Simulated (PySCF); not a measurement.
## Relativistic terms along the 2-electron series

Hartree-Fock calculated with PySCF 2.14 for the closed shells 1s1/2, each ion in its own even-tempered s, p basis with a Gaussian nucleus. DC is four-component Dirac-Coulomb; Gaunt and Breit enter at first order (for levels, after relaxing the spinors in their mean field); X2C-1e keeps the bare 1/r₁₂; QED is absent.

```csv
ion,E(DC) (hartree),DC − non-relativistic (hartree),X2C-1e − DC (hartree),Gaunt (hartree),Breit (hartree)
B³⁺,-21.993,-0.006915,0.0006840,0.001369,0.001369
Cl¹⁵⁺,-279.545,-1.061,0.03081,0.06211,0.06211
Ni²⁶⁺,-774.687,-8.084,0.1407,0.2860,0.2860
Zr³⁸⁺,-1609.857,-34.78,0.4178,0.8539,0.8539
Sb⁴⁹⁺,-2664.190,-95.04,0.8869,1.810,1.810
Sm⁶⁰⁺,-4021.280,-216.1,1.653,3.338,3.338
Ta⁷¹⁺,-5719.381,-436.3,2.847,5.623,5.623
At⁸³⁺,-8028.302,-857.1,4.897,9.265,9.265
Fm⁹⁸⁺,-11764.298,-1828,9.372,16.19,16.19
```

Question: With what power of Z does each term grow between Z = 17 and Z = 100?

Answer: DC − non-relativistic: 4.21; X2C-1e − DC: 3.23; Gaunt: 3.14; Breit: 3.14. One-electron relativistic terms scale as Z⁴α² at low Z and faster as Zα grows; two-electron ones (picture change, Gaunt, Breit) as Z³α².

Timing: 9 timed runs behind this took 18 to 71 s of wall time each (median 32 s), on one thread of various AMD EPYC, Arm Neoverse and Intel Xeon processors. The hosts were shared, so the times are rough.
